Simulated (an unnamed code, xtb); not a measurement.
One start, two levels: F2H6Si3 (intended: SMILES F[SiH2][Si@@H](F)[SiH3]), positions of Si2 and F4 exchanged.

```xyz
11

F      1.4619     2.1338    -0.3851
Si     1.0879    -1.3691    -1.5544
Si    -0.1540    -0.6263    -0.6890
F     -0.0276     1.5863    -0.9549
Si     0.0547    -1.1127     1.4796
H     -1.1098     2.2294    -0.1952
H     -0.1607     1.9167    -2.3814
H     -1.4539    -1.1079    -1.1790
H      1.3538    -0.6230     1.9638
H     -0.0253    -2.5690     1.6651
H     -1.0270    -0.4582     2.2303
```
Charge 0, spin multiplicity 1.

With GFN2-xTB as run in xtb the first stationary point (minimum of the loosely bound pieces) lies 650.8 kcal/mol below the start; it ends as a complex of FH5Si2 + FHSi (closest contact F1···H8 2.9 Å), SMILES F[SiH2][SiH3].F[SiH]; point group C1.

Question: What does B3LYP (VWN5)/def2-TZVP, restricted (unnamed code) give from the same start?

Answer: A different structure: the first stationary point (very flat minimum (lowest mode 18 cm⁻¹; its symmetry is not resolved)) lies 350.1 kcal/mol below the start; it ends as a complex of H4Si3 + FH + FH (closest contact F1···H6 1.7 Å); point group C1.
Distances (Å): F1–H7 0.957, Si2–Si3 2.204, Si3–Si5 2.350, Si3–H8 1.486, F4–H6 0.939, Si5–H9 1.482, Si5–H10 1.483, Si5–H11 1.478; angles (°): Si2–Si3–Si5 121.5, Si2–Si3–H8 121.9, Si5–Si3–H8 116.6, Si3–Si5–H9 107.4, Si3–Si5–H10 109.1, Si3–Si5–H11 110.8, H9–Si5–H10 109.1, H9–Si5–H11 110.2, H10–Si5–H11 110.2; closest contact between the pieces: F1···H6 1.71. Distances between the pieces and their soft modes are only loosely converged.
B3LYP (VWN5): Another start of this set ends 124.2 kcal/mol lower at this level (the intended structure, SMILES F[SiH2][Si@@H](F)[SiH3]; C1). Bonds are judged by distance (1.2 times the sum of covalent radii, 1.32 for bridging hydrogen, 1.5 where pieces are held stiffly; atoms across a flat four-ring of two O, N, S or halogen bridges, and doubly bridged s-block atoms, are not joined).
